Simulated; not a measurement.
Values are calculated unless marked as measured or tabulated.
Effect of the nuclear size on neutral tennessine, [Rn] 5f14 6d10 7s2 7p5. Level of theory: Dirac Kohn-Sham, BLYP, spin-unpolarised, spherical densities, finite nucleus; open shells fill j = l - 1/2 first; Fermi nuclear charge, rms radius 6.13 fm (a radial shooting solver on a logarithmic mesh with Libxc functionals). The rms radius is varied about that value; shifts are against it.

\begin{tabular}{lrrrrrrrrr}
rms radius (fm) & total energy shift (eV) & density at nucleus (e/bohr^3) & 1s1/2 shift (meV) & 2s1/2 shift (meV) & 6s1/2 shift (meV) & 6p1/2 shift (meV) & 7s1/2 shift (meV) & 7p1/2 shift (meV) & 7p3/2 shift (meV) \\ \hline
5.2525 & -1230 & 6.527e+07 & -423000 & -96200 & -545 & -98.6 & -88.7 & -9.74 & 3.85 \\
5.8408 & -402 & 5.84e+07 & -139000 & -31500 & -179 & -32.4 & -29.0 & -3.20 & 1.27 \\
6.1289 & 0 & 5.553e+07 & 0.000 & 0.000 & 0.000 & 0.000 & 0.000 & 0.000 & 0.000 \\
6.705 & 802 & 5.053e+07 & 277000 & 62700 & 355 & 64.9 & 57.7 & 6.42 & -2.53 \\
7.2382 & 1540 & 4.662e+07 & 532000 & 120000 & 682 & 125 & 111 & 12.4 & -4.87 \\
\end{tabular}

Slopes of the eigenvalues against <r^2> in GHz/fm^2, as finite differences over the two radii next to the reference (eigenvalue slopes, not the field-shift constants of lines): 1s1/2 9270000, 2s1/2 2100000, 6s1/2 11900, 6p1/2 2170, 7s1/2 1940, 7p1/2 215, 7p3/2 -84.7.

Run times: 5 timed runs behind this needed 0.23 s of wall time each, on one thread (processor not recorded).
